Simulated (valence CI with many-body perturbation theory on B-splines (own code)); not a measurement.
Results of a calculation; reference values are marked as such.
**Sensitivity of CI+MBPT for Eu³¹⁺**

Method: configuration interaction combined with many-body perturbation theory (CI+MBPT): four valence electrons over a frozen Dirac-Fock core [Ar] 3d10, a basis of 6 s, 6 p, 5 d, 3 f, 1 g functions for each j, with the one-electron correlation potential Σ1, the two-electron term Σ2, the three-electron term Σ3, Breit, model QED; selected CI, second order for the rest, scaled by the run's own slope (own B-spline code, finite nucleus).

No measured spectrum was set against this ion. As an estimate, large intervals hold to a few tenths of a per cent, small ones and those within an open d or f shell to about a per cent.

The reference run has the lowest level (4s^2 4p1/2^2) J=0 and an ionisation energy of 1250.98 eV. Its largest variational space holds 9987 state functions.

Levels are named by their leading jj configuration (3d3/2^4 stands for four electrons in 3d with j = 3/2), which in mixed levels can hold well under half, so a name can repeat and another be missing. Letters in brackets count levels of one name in rising energy.

Changed runs:
A. Breit term on → off
B. scale of Σ1 1 → 1.1
C. logarithmic knot step 0.27 → 0.2
D. scale of Σ1 1 → 3 (bad on purpose)

Excitation energies of the reference run in cm⁻¹, and shifts in cm⁻¹:

```csv
Level,Reference,A,B,C,D
(4s^2 4p1/2 4p3/2) J=1,294031,+4016,+134,+0.8,+2680
(4s^2 4p1/2 4p3/2) J=2,320822,+4219,+135,+0.8,+2711
(4s^2 4p3/2^2) J=2,635009,+8110,+269,+1.5,+5405
(4s^2 4p3/2^2) J=0,694711,+7890,+271,+1.4,+5436
(4s 4p1/2^2 4p3/2) J=2,852258,+640,+89,+0.2,+1772
(4s 4p1/2^2 4p3/2) J=1,944842,+690,+90,+0.2,+1801
(4s 4p1/2 4p3/2^2) J=2 [a],1122750,+4419,+205,+0.9,+4099
(4s 4p1/2 4p3/2^2) J=3,1175370,+4944,+209,+1.0,+4174
(4s^2 4p1/2 4d3/2) J=2,1206410,+5759,+68,+0.9,+1327
(4s 4p1/2 4p3/2^2) J=0,1231090,+4282,+217,+0.9,+4345
(4s 4p1/2 4p3/2^2) J=1 [a],1255130,+4641,+204,+0.9,+4072
(4s 4p1/2 4p3/2^2) J=1 [b],1295140,+4326,+198,+0.9,+3936
Ionisation energy (eV),1250.98,+1.26,+0.16,+0.0009,+3.29
```

Run times: 5 timed runs behind this needed 19 to 23 s of wall time each (median 20 s), on one thread of Intel Xeon 6975P-C (Granite Rapids). The hosts were shared with other jobs.
